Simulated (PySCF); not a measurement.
# Nuclear quadrupole coupling in `COCCC(=O)O[SiH2]F`

Species: C4H9FO3Si.
Cartesian coordinates in Å at the GFN2-xTB level; atoms count from 1:
```
atom  x, y, z in Å
C1     3.5694   -0.4648    0.4548
O2     2.3945    0.3029    0.4962
C3     1.2517   -0.4194    0.1021
C4     0.0457    0.5090    0.1851
C5    -1.2272   -0.1816   -0.2182
O6    -1.3204   -1.3258   -0.5698
O7    -2.2817    0.6262   -0.1464
Si8   -3.8313    0.2039   -0.5160
F9    -4.5429    1.6034   -0.2179
H10    4.3778    0.1893    0.7745
H11    3.7721   -0.8294   -0.5598
H12    3.5057   -1.3270    1.1300
H13    1.1002   -1.2896    0.7587
H14    1.3670   -0.7937   -0.9266
H15    0.1948    1.3763   -0.4618
H16   -0.0651    0.8867    1.2038
H17   -4.3462   -0.7635    0.4298
H18   -3.9728   -0.0699   -1.9303
```

Field gradients from the PBE0/pcSseg-1 density (PySCF, non-relativistic), principal values in atomic units, ordered |Vxx| ≤ |Vyy| ≤ |Vzz|:

| atom | Vxx | Vyy | Vzz |
| --- | --- | --- | --- |
| O2 | 0.0418 | 2.0189 | -2.0607 |
| O6 | 0.6144 | 0.9888 | -1.6032 |
| O7 | -0.6334 | -0.7268 | 1.3602 |

Question: Find the asymmetry η = (Vxx − Vyy)/Vzz and the couplings χ = eQV/h (234.96 MHz × Q in barn × V in au), with Q(17O) = −0.0256 b.

Answer: 
| atom | environment | nucleus | η | χzz (MHz) | χxx (MHz) | χyy (MHz) |
| --- | --- | --- | --- | --- | --- | --- |
| O2 | ether oxygen | 17O | 0.96 | 12.40 | -0.25 | -12.14 |
| O6 | carbonyl oxygen | 17O | 0.23 | 9.64 | -3.70 | -5.95 |
| O7 | oxygen singly bound to a carbonyl carbon | 17O | 0.07 | -8.18 | 3.81 | 4.37 |

At O2 η is above 0.9: Vyy and Vzz are nearly equal in size and opposite in sign, so a small change could swap them and flip the sign of χzz. 

Question: What is Vzz at O7 in SI units (1 au = 9.71736 × 10²¹ V/m²)?

Answer: 1.3602 au = 13.217 × 10²¹ V/m².

Were the hydrogens deuterons (Q(2H) = 0.00286 b), χzz would run from 112 kHz (H17 and H18) to 207 kHz (H10).

Isolated species at its GFN2-xTB geometry (one conformer only). GFN2-xTB bond lengths can be off by several hundredths of an ångström, more for odd bonds, and the gradients follow them. A larger basis could move these couplings by a tenth or more.

Timing: the PBE0/pcSseg-1 NMR shielding run behind this (18 atoms in its input) needed 81 s on one thread of Arm Neoverse N1, with a peak memory of 0.91 GiB. The host was shared, so the time is rough.
